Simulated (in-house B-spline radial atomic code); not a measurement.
## Rf IV (Rf3+): [Xe] 4f14 5d9 5f14 6s2 6p6 7s1 8p1 (an excited or competing configuration)

Computed with an all-electron radial atomic-structure program (B-spline basis): Dirac-Hartree-Fock, average of configuration, Fermi nucleus of rms radius 5.95324 fm.

Screening seen three ways: the hydrogenic charge with the same mean radius, Z_r = [3n² - l(l+1)]/(2<r>), the one with the same energy, Z_e = n√(-2ε), and Slater's rules. Values are occupation-weighted means over j. An effective charge above Z reflects the relativistic contraction of the inner shells.

| shell | electrons | ε (eV) | <r> (bohr) | Z_r | Z_e | Slater |
| --- | --- | --- | --- | --- | --- | --- |
| 1s | 2 | -158120 | 0.01124 | 133.40 | 107.80 | 103.70 |
| 2s | 2 | -31277 | 0.04624 | 129.76 | 95.89 | 99.85 |
| 2p | 6 | -25485 | 0.04466 | 111.95 | 86.56 | 99.85 |
| 3s | 2 | -8327.3 | 0.1213 | 111.28 | 74.22 | 92.75 |
| 3p | 6 | -6718.8 | 0.1273 | 98.21 | 66.67 | 92.75 |
| 3d | 10 | -5249.8 | 0.1188 | 88.38 | 58.93 | 82.85 |
| 4s | 2 | -2355.5 | 0.2611 | 91.91 | 52.63 | 76.25 |
| 4p | 6 | -1817.7 | 0.2837 | 81.08 | 46.23 | 76.25 |
| 4d | 10 | -1268.6 | 0.2965 | 70.82 | 38.62 | 64.85 |
| 4f | 14 | -776.89 | 0.2848 | 63.21 | 30.23 | 53.45 |
| 5s | 2 | -611.38 | 0.5288 | 70.92 | 33.52 | 46.35 |
| 5p | 6 | -431.69 | 0.5957 | 61.27 | 28.16 | 46.35 |
| 5d | 9 | -239.92 | 0.6894 | 50.04 | 21.00 | 33.20 |
| 6s | 2 | -132.22 | 1.135 | 47.58 | 18.70 | 15.20 |
| 6p | 6 | -82.681 | 1.378 | 38.45 | 14.79 | 15.20 |
| 5f | 14 | -70.145 | 0.8983 | 35.07 | 11.35 | 22.45 |
| 7s | 1 | -36.498 | 2.598 | 28.29 | 11.47 | 6.20 |
| 8p | 1 | -13.11 | 6.161 | 15.42 | 7.85 | 4.15 |

The least bound orbital is 8p3/2 at -12.72 eV, and it is also the most diffuse (<r> = 6.343 bohr). The part-filled 5d shell lies below the filled 5f shell in orbital energy.

Spin-orbit splittings of the orbital energies (j = l + 1/2 above j = l - 1/2 when positive): 2p 7198 eV, 3p 1725 eV, 3d 318.4 eV, 4p 481.4 eV, 4d 83.76 eV, 4f 23.52 eV, 5p 128.3 eV, 5d 19.32 eV, 6p 24.69 eV, 5f 3.354 eV, 8p 1.171 eV.

For the 1s electron the small component carries 17.1 % of the norm, the zero-frequency Breit interaction raises the level by 794 eV, self-energy by 590.1 eV, and vacuum polarisation lowers it by 179.7 eV.

Cost: the run behind this took 2.2 s on one thread (processor not recorded).
